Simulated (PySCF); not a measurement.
Ligand exchange on a metal centre used in film growth or etching (Nb Cl-CH3). All species are isolated molecules in the gas phase. One relaxed conformer stands for each flexible species; it need not be the lowest.

Calculation: TPSSh-D3(BJ)/def2-TZVP // BP86-D3(BJ)/def2-SVP (PySCF). 

```tsv
species	mean distance from the central atom to its bonded neighbours (Å)	charge on the central atom (Mulliken) (e)
0 of 5 Cl replaced by CH3 ([Nb(Cl)5])	2.309	1.26
2 of 5 Cl replaced by CH3 ([Nb(Cl)3(CH3)2])	2.260	___
3 of 5 Cl replaced by CH3 ([Nb(Cl)2(CH3)3])	2.232	1.05
4 of 5 Cl replaced by CH3 ([Nb(Cl)(CH3)4])	___	1.04
```

**Question.** Some entries are withheld; supply them.

**Answer.** 
- 2 of 5 Cl replaced by CH3 ([Nb(Cl)3(CH3)2]), charge on the central atom (Mulliken) (e): 1.10
- 4 of 5 Cl replaced by CH3 ([Nb(Cl)(CH3)4]), mean distance from the central atom to its bonded neighbours (Å): 2.203
